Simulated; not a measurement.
A geometry optimisation was started from the structure below. [Ge(O)H]+, start shape: bent 120.

```xyz
3

Ge    -0.0466     0.0000    -0.5228
O      1.3816     0.0000     0.3018
H     -1.3350     0.0000     0.2210
```
Charge +1, spin multiplicity 1.

The numbers are results of frozen-core CCSD(T)/def2-TZVP, restricted as run, not measurements.

After 8 energy evaluations the energy has fallen by 0.72 eV and the intended bonds are there, in a shape that is linear. The end point (C∞v): minimum.

Final geometry:
Distances (Å): Ge1–O2 1.598, Ge1–H3 1.519; angles (°): O2–Ge1–H3 180.0.

The T1 diagnostic is 0.029, a warning sign for a single-reference method. Bonds are judged by distance (1.2 times the sum of covalent radii, 1.32 for bridging hydrogen, 1.5 where pieces are held stiffly; atoms across a flat four-ring of two O, N, S or halogen bridges, and doubly bridged s-block atoms, are not joined).

The first relaxation and Hessian took about 7 core-minutes (a rough figure).
